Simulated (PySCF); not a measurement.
Geometry:
| atom | x (Å) | y (Å) | z (Å) |
| --- | --- | --- | --- |
| C1 | 1.791 | -1.063 | -2.112 |
| C2 | 0.472 | -0.490 | -1.631 |
| O3 | 0.724 | 0.790 | -1.119 |
| C4 | -0.180 | -1.397 | -0.587 |
| C5 | -1.586 | -0.996 | -0.127 |
| C6 | -2.042 | -1.912 | 1.004 |
| C7 | -2.594 | -1.017 | -1.272 |
| O8 | -1.470 | 0.338 | 0.376 |
| H9 | 2.266 | -0.360 | -2.812 |
| H10 | 2.476 | -1.207 | -1.262 |
| H11 | 1.651 | -2.027 | -2.623 |
| H12 | -0.207 | -0.430 | -2.510 |
| H13 | -0.038 | 1.017 | -0.565 |
| H14 | 0.478 | -1.421 | 0.298 |
| H15 | -0.233 | -2.426 | -0.978 |
| H16 | -2.099 | -2.960 | 0.674 |
| H17 | -3.042 | -1.619 | 1.364 |
| H18 | -1.340 | -1.847 | 1.849 |
| H19 | -2.317 | -0.298 | -2.056 |
| H20 | -3.599 | -0.749 | -0.904 |
| H21 | -2.664 | -2.016 | -1.726 |
| H22 | -2.352 | 0.664 | 0.588 |

Geometry: PBE0-D3(BJ)/def2-SVP; GIAO shifts from PySCF, gas phase, non-relativistic, averaged over equivalent atoms.

At wB97X-D/pcSseg-1 (206 basis functions, 50 s wall time on 1 thread of an x86-64 server CPU, shared host):
| atoms | δ (ppm) |
| --- | --- |
| C5 | 71.8 |
| C2 | 64.6 |
| C4 | 49.7 |
| C6 | 35.3 |
| C7 | 29.9 |
| C1 | 26.0 |
| O8 | 85.4 |
| O3 | 57.0 |
| H13 | 4.11 |
| H12 | 3.97 |
| H14 | 1.44 |
| H19/H20/H21 | 1.28 |
| H16/H17/H18 | 1.23 |
| H9/H10/H11 | 1.11 |
| H15 | 0.89 |
| H22 | 0.18 |

δ = σ(ref) − σ, references computed at the same level: TMS for $^{13}$C (184.54 ppm) and $^{1}$H (31.38 ppm); $^{17}$O (333.19 ppm) against H2O.

**Question.** Estimate the result of repeating the calculation with PBE0/pcSseg-1.

**Answer.** 
```csv
atoms,δ at PBE0/pcSseg-1,change
C5,72.0,+0.2
C2,65.1,+0.5
C4,49.8,+0.1
C6,35.0,-0.3
C7,29.4,-0.5
C1,25.8,-0.2
O8,89.4,+4.0
O3,62.5,+5.5
H13,4.05,-0.06
H12,4.05,+0.08
H14,1.42,-0.02
H19/H20/H21,1.28,+0.00
H16/H17/H18,1.22,-0.01
H9/H10/H11,1.09,-0.02
H15,0.96,+0.07
H22,0.12,-0.06
```

Chemical shifts δ = σref − σ; $^{13}$C (184.41 ppm), $^{1}$H (31.27 ppm) against TMS; H2O for $^{17}$O (334.56 ppm), all at this level.

The largest change is at O3 (alcohol oxygen). Cost: 206 basis functions, 38 s wall time on 1 thread of an x86-64 server CPU, shared host. The order of the carbon signals is the same at both levels.

Experimental scales use liquid or dissolved standards, which lie at an offset from isolated H2O (liquid H2O: subtract about 36 ppm).
